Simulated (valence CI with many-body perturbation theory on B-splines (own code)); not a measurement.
## Hs¹⁰³⁺ in brief

Method: configuration interaction combined with many-body perturbation theory (CI+MBPT): three valence electrons over a frozen Dirac-Fock core [He], radial functions for each j: 9 s, 9 p, 8 d, 6 f, 3 g, 1 h, with the one-electron correlation potential Σ1 (screened to all orders), the two-electron term Σ2, the three-electron term Σ3, Breit, model QED; selected single and double excitations, second order for the rest, scaled by the run's own slope (own B-spline code, finite nucleus).

The last digits are not significant, and no measured levels were compared; by estimate large intervals hold to a few tenths of a per cent, small ones and those within an open d or f shell to about a per cent.

Levels are named by their leading jj configuration (3d3/2^4 stands for four electrons in 3d with j = 3/2), which in mixed levels can hold well under half, so a name can repeat and another be missing.

Rates and lifetimes use the calculated energies. Strong lines usually hold to 10 to 20 %, long lifetimes can be off by a factor of two.

**Question.** What is the ground level?

**Answer.** (2s^2 2p1/2) J=1/2, composition 100 % 2s2 2p 2P°, g = 0.537.

**Question.** What is the ionisation energy?

**Answer.** 48095 eV; NIST lists 48100 ± 500 eV (theoretical).

**Question.** How well does LS coupling describe the low levels?

**Answer.** Among the lowest 20 levels the leading LS term, summed over configurations, holds 77 % on average. For single configurations the figures are 76 % in LS and 99 % in jj coupling. Terms mix most in the J = 1/2 level at 37.8 Ry, where the leading one holds 46 %.

**Question.** Where does the other parity begin?

**Answer.** At (2s 2p1/2^2) J=1/2, 37.8 Ry.

**Question.** Name the longest-lived excited levels whose lifetime is computed, and their main decay.

**Answer.** (2s 2p1/2^2) J=1/2 at 37.8 Ry lives 17.6 ps, mostly by E1 to (2s^2 2p1/2) J=1/2; (2s 2p1/2 2p3/2) J=5/2 at 714.8 Ry lives 6.01 ps, mostly by E2 to (2s 2p1/2^2) J=1/2.

**Question.** Among levels below 2379.7 Ry, which E1 lines absorb most strongly from the ground level?

**Answer.** to (2s^2 3d3/2) J=3/2 at 0.04020 nm, f = 0.406; to (2s 2p1/2 2p3/2) J=3/2 at 0.1257 nm, f = 0.369; to (2s 2p1/2 2p3/2) J=1/2 at 0.1256 nm, f = 0.191.

**Question.** What are the static dipole polarisabilities of the lowest levels?

**Answer.** (2s^2 2p1/2) J=1/2 1.91e-05 bohr³, of which the core gives 2.84e-08.

The calculation behind this took 11 s on one thread of Arm Neoverse V1. The host was shared with other jobs.
